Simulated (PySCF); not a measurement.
C₃H₁₁FO₃Si₃.
Numbering: `[CH3:1][C@@H:2]([F:3])[CH2:4][SiH:5]1[O:6][SiH2:7][O:8][SiH2:9][O:10]1` (hydrogens: H11, H12, H13 on C1; H14 on C2; H15, H16 on C4; H17 on Si5; H18, H19 on Si7; H20, H21 on Si9)

The same species was optimised twice, with GFN2-xTB and with PBE0-D3(BJ)/def2-SVP (PySCF), and the same property calculations (PySCF, gas phase) were run on both structures.

```json
{"coordinate": "Si5–O6 (Å)", "GFN2-xTB": "1.629", "PBE0-D3(BJ)/def2-SVP": "1.671", "change": "+0.042"}
{"coordinate": "Si5–O10 (Å)", "GFN2-xTB": "1.629", "PBE0-D3(BJ)/def2-SVP": "1.669", "change": "+0.040"}
{"coordinate": "O8–Si9 (Å)", "GFN2-xTB": "1.624", "PBE0-D3(BJ)/def2-SVP": "1.663", "change": "+0.039"}
{"coordinate": "Si7–O8 (Å)", "GFN2-xTB": "1.626", "PBE0-D3(BJ)/def2-SVP": "1.664", "change": "+0.038"}
{"coordinate": "O6–Si7 (Å)", "GFN2-xTB": "1.624", "PBE0-D3(BJ)/def2-SVP": "1.660", "change": "+0.036"}
{"coordinate": "Si9–O10 (Å)", "GFN2-xTB": "1.628", "PBE0-D3(BJ)/def2-SVP": "1.661", "change": "+0.033"}
{"coordinate": "C4–Si5 (Å)", "GFN2-xTB": "1.892", "PBE0-D3(BJ)/def2-SVP": "1.868", "change": "-0.024"}
{"coordinate": "C1–C2 (Å)", "GFN2-xTB": "1.522", "PBE0-D3(BJ)/def2-SVP": "1.510", "change": "-0.012"}
{"coordinate": "C2–F3 (Å)", "GFN2-xTB": "1.389", "PBE0-D3(BJ)/def2-SVP": "1.392", "change": "+0.003"}
{"coordinate": "C2–C4 (Å)", "GFN2-xTB": "1.519", "PBE0-D3(BJ)/def2-SVP": "1.518", "change": "-0.001"}
{"coordinate": "O6–Si5–O10 (°)", "GFN2-xTB": "109.0", "PBE0-D3(BJ)/def2-SVP": "106.5", "change": "-2.5"}
{"coordinate": "C2–C4–Si5 (°)", "GFN2-xTB": "110.6", "PBE0-D3(BJ)/def2-SVP": "113.1", "change": "+2.5"}
{"coordinate": "Si5–O6–Si7 (°)", "GFN2-xTB": "130.0", "PBE0-D3(BJ)/def2-SVP": "132.4", "change": "+2.4"}
{"coordinate": "Si5–O10–Si9 (°)", "GFN2-xTB": "130.1", "PBE0-D3(BJ)/def2-SVP": "132.5", "change": "+2.4"}
{"coordinate": "O6–Si7–O8 (°)", "GFN2-xTB": "109.0", "PBE0-D3(BJ)/def2-SVP": "107.4", "change": "-1.6"}
{"coordinate": "C4–Si5–O10 (°)", "GFN2-xTB": "107.7", "PBE0-D3(BJ)/def2-SVP": "109.1", "change": "+1.4"}
{"coordinate": "O8–Si9–O10 (°)", "GFN2-xTB": "108.7", "PBE0-D3(BJ)/def2-SVP": "107.4", "change": "-1.3"}
{"coordinate": "Si7–O8–Si9 (°)", "GFN2-xTB": "131.4", "PBE0-D3(BJ)/def2-SVP": "132.4", "change": "+1.0"}
{"coordinate": "C1–C2–C4–Si5 (°)", "GFN2-xTB": "-178", "PBE0-D3(BJ)/def2-SVP": "-169", "change": "+9"}
{"coordinate": "C2–C4–Si5–O6 (°)", "GFN2-xTB": "177", "PBE0-D3(BJ)/def2-SVP": "-166", "change": "+17"}
```

Rotational constants: A = 1804, B = 452.5, C = 402.5 MHz (GFN2-xTB) against A = 1709, B = 459.8, C = 400.7 MHz (PBE0-D3(BJ)/def2-SVP). Point groups within 0.08 Å: C1 and C1. Atoms that the bonding makes alike are paired by their places after alignment.

On the GFN2-xTB structure: HOMO (eV) -8.13 [PBE0/pcSseg-1]; LUMO (eV) 0.73 [PBE0/pcSseg-1]; dipole (D) 1.87 [PBE0/pcSseg-1]; GIAO shielding of C1 (ppm) 159.4 [PBE0/pcSseg-1]; GIAO shielding of C2 (ppm) 97.1 [PBE0/pcSseg-1]; GIAO shielding of F3 (ppm) 370.1 [PBE0/pcSseg-1]; GIAO shielding of C4 (ppm) 155.6 [PBE0/pcSseg-1]; GIAO shielding of Si5 (ppm) 376.7 [PBE0/pcSseg-1]; GIAO shielding of O6 (ppm) 242.7 [PBE0/pcSseg-1]; GIAO shielding of Si7 (ppm) 388.0 [PBE0/pcSseg-1]; GIAO shielding of O8 (ppm) 249.1 [PBE0/pcSseg-1].

Task: What do these properties become on the PBE0-D3(BJ)/def2-SVP structure?

Result: 
```tsv
property	level	on GFN2-xTB	on PBE0-D3(BJ)/def2-SVP	change
HOMO (eV)	PBE0/pcSseg-1	-8.13	-8.24	-0.11
LUMO (eV)	PBE0/pcSseg-1	0.73	0.60	-0.13
dipole (D)	PBE0/pcSseg-1	1.87	1.97	+0.10
energy, GFN2-xTB geometry as zero (kcal/mol)	PBE0/pcSseg-1	0.0	-7.4	-7.4
GIAO shielding of C1 (ppm)	PBE0/pcSseg-1	159.4	158.3	-1.1
GIAO shielding of C2 (ppm)	PBE0/pcSseg-1	97.1	96.8	-0.3
GIAO shielding of F3 (ppm)	PBE0/pcSseg-1	370.1	366.2	-3.9
GIAO shielding of C4 (ppm)	PBE0/pcSseg-1	155.6	154.5	-1.1
GIAO shielding of Si5 (ppm)	PBE0/pcSseg-1	376.7	370.1	-6.6
GIAO shielding of O6 (ppm)	PBE0/pcSseg-1	242.7	242.0	-0.7
GIAO shielding of Si7 (ppm)	PBE0/pcSseg-1	388.0	385.6	-2.4
GIAO shielding of O8 (ppm)	PBE0/pcSseg-1	249.1	250.8	+1.7
```

The heavy atoms differ by 0.188 Å rms after alignment. Among bonds between heavy atoms Si5–O6 changes most (+0.042 Å). Changes are differences of the printed values. Neither structure is proved a minimum here.

Wall-clock times with 21 atoms in the input: PBE0/pcSseg-1 NMR shielding (2 runs), 48 to 64 s each; PBE0-D3(BJ)/def2-SVP geometry optimisation, 3.5 min. They ran on one thread (processor not recorded). This isn't a like-for-like benchmark.
